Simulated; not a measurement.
All-electron atom: the mendelevium ion Md60+ in [Kr] 4d5.

Calculated with a radial shooting solver on a logarithmic mesh with Libxc functionals: scalar-relativistic Kohn-Sham, SCAN, spin-polarised, spherical densities, finite nucleus; open shells are filled with parallel spins first (spin-orbit coupling, left out, can overturn this in heavy ions); meta-GGA in the generalised Kohn-Sham scheme; Fermi nuclear charge, rms radius 5.89 fm (estimated from 0.836 A^(1/3) + 0.57 fm).

Energy parts (hartree):
part                       energy
total                 -32737.2362
kinetic                40855.4482
electron-nucleus      -79130.9261
Hartree                 5957.6670
exchange-correlation    -419.4253

Orbitals (lengths in bohr, moments of r in powers of bohr):
orbital,occ.,eigenvalue (hartree),<1/r>
1s up,1,-5504.953,146.7
1s down,1,-5504.933,146.7
2s up,1,-1171.318,34.71
2s down,1,-1171.064,34.71
2p up,3,-962.1009,27.29
2p down,3,-961.8401,27.29
3s up,1,-394.6593,12.80
3s down,1,-394.4890,12.80
3p up,3,-337.0622,10.77
3p down,3,-336.8658,10.77
3d up,5,-295.2834,9.848
3d down,5,-294.9789,9.847
4s up,1,-182.7079,6.057
4s down,1,-181.6585,6.056
4p up,3,-161.8333,5.313
4p down,3,-160.8130,5.305
4d up,5,-145.1056,4.907

The highest occupied level is 4d up at -3948.5 eV. For comparison, the ionisation energy in NIST's Atomic Spectra Database is 3926 eV (theoretical). In exact Kohn-Sham theory the highest level is minus the ionisation energy, but local and semilocal functionals leave it too shallow, through self-interaction and a potential that decays too fast; potentials with the right tail come closer. Summed over all electrons, <r^2> = 1.424 bohr^2, which gives a Langevin (diamagnetic) susceptibility term of -1.13 x 10^-6 cm^3/mol. Spin moment in Bohr magnetons: 5. The density falls to 0.001 e/bohr^3 at r = 0.76 bohr. The electron density at the nucleus is 1.495e+07 e/bohr^3 (large components only). The spin density at the nucleus is -104.8 e/bohr^3 (1s -61.1, 2s -174.7, 3s 126.9, 4s 4.2).

Empty levels of this run are not shown, since the potential may be unsettled where no density lies.

Cost: the calculation behind this needed 0.19 s of wall time on one thread (processor not recorded).
